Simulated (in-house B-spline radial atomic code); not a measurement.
Ionisation energies along the 38-electron series, configuration [Kr] 4d2, as differences of self-consistent energies. Dirac energy differences include first-order Breit, QED and recoil terms. NIST's values go from ground level to ground level; the uncertainty of those that are theory runs from under 0.1 % in few-electron ions to several per cent in heavy many-electron ones. Computed with an all-electron radial atomic-structure program (B-spline basis): Dirac-Hartree-Fock, average of the configuration, finite nuclei.

```
  ion  configuration after  ionisation energy (eV)  IE/(q+1)² (eV)  Breit and QED recoil part (eV)  tabulated value (eV)    tabulated kind  computed minus tabulated (eV)
Np55+             [Kr] 4d1                  3296.9          1.0513                         -2.2544                  3338  tabulated theory                            -41
Pu56+             [Kr] 4d1                  3406.6          1.0485                          -2.371                  3449  tabulated theory                            -42
Am57+             [Kr] 4d1                  3518.1          1.0458                         -2.4914                  3563  tabulated theory                            -45
Cm58+             [Kr] 4d1                       ?               ?                               ?                     ?  tabulated theory                              ?
Bk59+             [Kr] 4d1                  3746.6          1.0407                          -2.744                  3797  tabulated theory                            -50
Cf60+             [Kr] 4d1                  3863.5          1.0383                         -2.8764                  3915  tabulated theory                            -51
Es61+             [Kr] 4d1                       ?               ?                               ?                     ?  tabulated theory                              ?
Fm62+             [Kr] 4d1                  4102.9          1.0337                         -3.1539                  4160  tabulated theory                            -57
Md63+             [Kr] 4d1                       ?               ?                               ?                     ?  tabulated theory                              ?
No64+             [Kr] 4d1                  4349.5          1.0295                         -3.4485                  4413  tabulated theory                            -63
Lr65+             [Kr] 4d1                  4475.6          1.0275                         -3.6025                  4540  tabulated theory                            -64
Rf66+             [Kr] 4d1                  4603.5          1.0255                         -3.7609                  4670  tabulated theory                            -67
Db67+             [Kr] 4d1                  4733.2          1.0236                         -3.9239                  4810  tabulated theory                            -77
```

**Question.** Fill in the row of Cm58+.

**Answer.** ionisation energy (eV): 3631.5; IE/(q+1)² (eV): 1.0432; Breit and QED recoil part (eV): -2.6156; tabulated value (eV): 3679; computed minus tabulated (eV): -48.

**Question.** Fill in the row of Es61+.

**Answer.** ionisation energy (eV): 3982.3; IE/(q+1)² (eV): 1.036; Breit and QED recoil part (eV): -3.013; tabulated value (eV): 4038; computed minus tabulated (eV): -56.

**Question.** Fill in the row of Md63+.

**Answer.** ionisation energy (eV): 4225.3; IE/(q+1)² (eV): 1.0316; Breit and QED recoil part (eV): -3.299; tabulated value (eV): 4286; computed minus tabulated (eV): -61.

Where a p, d or f electron is removed, the computed value is a mean over both j, so part of the spin-orbit splitting enters the gap to the tabulated one, beside averaging over terms, missing correlation and the tabulated value's own uncertainty.

Time and hardware: 26 timed runs behind this took 0.43 to 1.1 s of wall time each (median 0.69 s), on one thread (processor not recorded).
